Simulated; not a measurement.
Mt, 109 electrons, occupied as [Rn] 5f14 6d5 7s2 7p2 (a chosen configuration; the ground configuration is not known). All-electron calculation, Dirac Kohn-Sham, PBE, spin-unpolarised, spherical densities, point nucleus; open shells fill j = l - 1/2 first. Program: a radial shooting solver on a logarithmic mesh with Libxc functionals.

Spin-orbit splittings of the eigenvalues, e(l+1/2) - e(l-1/2), with zeta = 2 splitting/(2l+1) and mean radii in bohr:

| shell | occ. | splitting (eV) | zeta (eV) | <r> j=l-1/2 | <r> j=l+1/2 |
|---|---|---|---|---|---|
| 2p | 6 | 9337 | 6225 | 0.03314 | 0.04605 |
| 3p | 6 | 2245 | 1496 | 0.1037 | 0.1268 |
| 3d | 10 | 394.6 | 157.8 | 0.1082 | 0.1145 |
| 4p | 6 | 632.3 | 421.5 | 0.2362 | 0.2786 |
| 4d | 10 | 104.5 | 41.79 | 0.2704 | 0.2818 |
| 4f | 14 | 30.37 | 8.677 | 0.2616 | 0.2669 |
| 5p | 6 | 176.5 | 117.7 | 0.4882 | 0.5732 |
| 5d | 10 | 25.22 | 10.09 | 0.6111 | 0.6374 |
| 5f | 14 | 4.911 | 1.403 | 0.7675 | 0.7868 |
| 6p | 6 | 33.93 | 22.62 | 1.078 | 1.319 |
| 6d | 5 | 2.455 | 0.9820 | 1.801 | 1.944 |
| 7p | 2 | 2.443 | 1.629 | 3.273 | 4.560 |

Time and hardware: the run behind this took 0.32 s on one thread (processor not recorded).
